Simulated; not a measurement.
Fractional charge and spin in the 6d shell of hassium: the spin-up occupation runs from 2 to 3 and the spin-down occupation from 2 to 3; the fullest corner is Hs, [Rn] 5f14 7s2 6d(up 3, down 3). Calculated with a radial shooting solver on a logarithmic mesh with Libxc functionals: scalar-relativistic Kohn-Sham, LDA (Slater exchange, Perdew-Wang correlation), spin-polarised, spherical densities, point nucleus. Energy (eV) minus the two flat planes that join the four corners (they meet along the diagonal where the two added fractions sum to one electron); zero is where a piecewise linear energy would lie.

| down \ up | 2 | 2.5 | 3 |
|---|---|---|---|
| 2 | 0.000 | -1.252 | 0.000 |
| 2.5 | -1.252 | 0.125 | -1.094 |
| 3 | 0.000 | -1.094 | 0.000 |

Corners above the fullest one (they belong to Hs+ and the next ion): (up 3, down 2) 9.606 eV, (up 2, down 3) 9.606 eV, (up 2, down 2) 29.120 eV. With half an added electron in each spin the energy lies 0.125 eV from the planes, and with half an added electron in spin up alone -1.252 eV. The planes are only a guide here: the flat-plane condition holds for ground states with one frontier orbital, while this shell is degenerate and averaged over m.

Cost: 6 timed runs behind this took 0.42 to 0.44 s of wall time each (median 0.42 s), on one thread (processor not recorded).
